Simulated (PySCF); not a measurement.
Compound: C5H13O2P.
SMILES with atom numbers: `[CH3:1][CH2:2][P@:3]([CH3:4])(=[O:5])[CH2:6][O:7][CH3:8]` (hydrogens: H9, H10, H11 on C1; H12, H13 on C2; H14, H15, H16 on C4; H17, H18 on C6; H19, H20, H21 on C8)

The same species was optimised twice, with GFN2-xTB and with PBE0-D3(BJ)/def2-SVP (PySCF), and the same property calculations (PySCF, gas phase) were run on both structures.

```
     coordinate  GFN2-xTB  PBE0-D3(BJ)/def2-SVP  change
      P3=O5 (Å)     1.470                 1.499  +0.029
      P3–C4 (Å)     1.831                 1.813  -0.018
      C2–P3 (Å)     1.840                 1.823  -0.017
      O7–C8 (Å)     1.406                 1.397  -0.009
      P3–C6 (Å)     1.847                 1.838  -0.009
      C6–O7 (Å)     1.402                 1.395  -0.007
      C1–C2 (Å)     1.521                 1.522  +0.001
   C1–C2–P3 (°)     109.7                 111.7    +2.0
   C4–P3–O5 (°)     114.5                 115.6    +1.1
   C6–O7–C8 (°)     112.8                 113.8    +1.0
   C2–P3–C6 (°)     105.1                 104.3    -0.8
   O5–P3–C6 (°)     111.6                 112.1    +0.5
   C4–P3–C6 (°)     104.0                 103.6    -0.4
   C2–P3–O5 (°)     114.9                 114.5    -0.4
   C2–P3–C4 (°)     105.7                 105.5    -0.2
C1–C2–P3–C4 (°)       179                   175      -4
C2–P3–C6–O7 (°)       -52                   -54      -2
P3–C6–O7–C8 (°)       180                  -179      +1
```

Rotational constants: A = 2082, B = 1222, C = 991.0 MHz (GFN2-xTB) against A = 2103, B = 1208, C = 987.5 MHz (PBE0-D3(BJ)/def2-SVP). Point groups within 0.08 Å: C1 and C1.

On the GFN2-xTB structure: HOMO (eV) -7.43 [PBE0/pcSseg-1]; LUMO (eV) 1.03 [PBE0/pcSseg-1]; dipole (D) 3.91 [PBE0/pcSseg-1]; GIAO shielding of C1 (ppm) 180.4 [PBE0/pcSseg-1]; GIAO shielding of C2 (ppm) 162.1 [PBE0/pcSseg-1]; GIAO shielding of P3 (ppm) 299.4 [PBE0/pcSseg-1]; GIAO shielding of C4 (ppm) 169.5 [PBE0/pcSseg-1]; GIAO shielding of O5 (ppm) 251.3 [PBE0/pcSseg-1]; GIAO shielding of C6 (ppm) 114.2 [PBE0/pcSseg-1]; GIAO shielding of O7 (ppm) 326.7 [PBE0/pcSseg-1]; GIAO shielding of C8 (ppm) 123.5 [PBE0/pcSseg-1].

What do these properties become on the PBE0-D3(BJ)/def2-SVP structure?

| property | level | on GFN2-xTB | on PBE0-D3(BJ)/def2-SVP | change |
| --- | --- | --- | --- | --- |
| HOMO (eV) | PBE0/pcSseg-1 | -7.43 | -7.34 | +0.09 |
| LUMO (eV) | PBE0/pcSseg-1 | 1.03 | 1.01 | -0.02 |
| dipole (D) | PBE0/pcSseg-1 | 3.91 | 4.11 | +0.20 |
| energy, GFN2-xTB geometry as zero (kcal/mol) | PBE0/pcSseg-1 | 0.0 | -1.0 | -1.0 |
| GIAO shielding of C1 (ppm) | PBE0/pcSseg-1 | 180.4 | 178.2 | -2.2 |
| GIAO shielding of C2 (ppm) | PBE0/pcSseg-1 | 162.1 | 162.2 | +0.1 |
| GIAO shielding of P3 (ppm) | PBE0/pcSseg-1 | 299.4 | 296.2 | -3.2 |
| GIAO shielding of C4 (ppm) | PBE0/pcSseg-1 | 169.5 | 169.5 | 0.0 |
| GIAO shielding of O5 (ppm) | PBE0/pcSseg-1 | 251.3 | 247.9 | -3.4 |
| GIAO shielding of C6 (ppm) | PBE0/pcSseg-1 | 114.2 | 115.6 | +1.4 |
| GIAO shielding of O7 (ppm) | PBE0/pcSseg-1 | 326.7 | 326.2 | -0.5 |
| GIAO shielding of C8 (ppm) | PBE0/pcSseg-1 | 123.5 | 123.2 | -0.3 |

The heavy atoms differ by 0.044 Å rms after alignment. Among bonds between heavy atoms P3=O5 changes most (+0.029 Å). Changes are differences of the printed values. Neither structure is proved a minimum here.

Shape of the structure used: `[CH3:1][CH2:2][P@:3]([CH3:4])(=[O:5])[CH2:6][O:7][CH3:8]`: C1–C2–P3–C4 175°, C2–P3–C6–O7 -54°, P3–C6–O7–C8 -179°.

Wall time of the runs with 21 atoms in the input: PBE0/pcSseg-1 NMR shielding (2 runs), 36 to 99 s each; PBE0-D3(BJ)/def2-SVP geometry optimisation, 4.2 min. They ran on one thread of Arm Neoverse V1 (where recorded). This isn't a like-for-like benchmark. Some hosts were shared, so the times are rough.
